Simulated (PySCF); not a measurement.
## $^{15}$N chemical shifts

How the numbers were obtained: PBE0/pcSseg-1 with gauge-including orbitals, coordinates at the GFN2-xTB level, in PySCF (fast rotation and ring inversion assumed for equivalent nuclei, no solvent model, no relativistic terms, one computed conformer).

Shieldings were converted by a linear fit to measured shifts: $^{15}$N: δ = -148.07 − 0.921σ (rms 6.3 ppm, 71 shifts vs CH3NO2, solution or neat liquid). A few per cent of atoms miss by over 2 rms, more outside the fitted compound classes.

Give the $^{15}$N shifts of `C#CCN1C[C@H](C)C(C)=N1`, `C=CCn1ncc(C)c1C`, `CN[C@H]1CCN([SiH3])C1`, `CC[C@@]1(C)CN[SiH2]N1`, `C=C/C(C)=N\N=C(/C)C=C`.

Results:


| compound | environment | δ (ppm) |
| --- | --- | --- |
| [CH:1]#[C:2][CH2:3][N:4]1[CH2:5][C@H:6]([CH3:7])[C:8]([CH3:9])=[N:10]1 | N10: imine nitrogen | -45.6 |
| [CH:1]#[C:2][CH2:3][N:4]1[CH2:5][C@H:6]([CH3:7])[C:8]([CH3:9])=[N:10]1 | N4: nitrogen bonded to O or N | -261.2 |
| [CH2:1]=[CH:2][CH2:3][n:4]1[n:5][cH:6][c:7]([CH3:8])[c:9]1[CH3:10] | N5: pyridine-type nitrogen of an azole | -78.6 |
| [CH2:1]=[CH:2][CH2:3][n:4]1[n:5][cH:6][c:7]([CH3:8])[c:9]1[CH3:10] | N4: pyrrole-type ring nitrogen | -180.0 |
| [CH3:1][NH:2][C@H:3]1[CH2:4][CH2:5][N:6]([SiH3:7])[CH2:8]1 | N2: amine nitrogen | -342.5 |
| [CH3:1][NH:2][C@H:3]1[CH2:4][CH2:5][N:6]([SiH3:7])[CH2:8]1 | N6: nitrogen bonded to 2 C, Si, in a 5-membered ring | -373.3 |
| [CH3:1][CH2:2][C@@:3]1([CH3:4])[CH2:5][NH:6][SiH2:7][NH:8]1 | N8: nitrogen bonded to C, Si, H, in a 5-membered ring | -343.0 |
| [CH3:1][CH2:2][C@@:3]1([CH3:4])[CH2:5][NH:6][SiH2:7][NH:8]1 | N6: nitrogen bonded to C, Si, H, in a 5-membered ring | -377.7 |
| [CH2:1]=[CH:2]/[C:3]([CH3:4])=[N:5]\[N:6]=[C:7](/[CH3:8])[CH:9]=[CH2:10] | N6: imine nitrogen | -22.5 |
| [CH2:1]=[CH:2]/[C:3]([CH3:4])=[N:5]\[N:6]=[C:7](/[CH3:8])[CH:9]=[CH2:10] | N5: imine nitrogen | -37.6 |

Run times: 5 timed runs behind this (PBE0/pcSseg-1 NMR shielding; inputs of 22 atoms) took 31 s to 2.9 min of wall time each (median 45 s), on one thread of various AMD EPYC and Arm Neoverse processors (where recorded). Some hosts were shared with other jobs, which can slow a run.
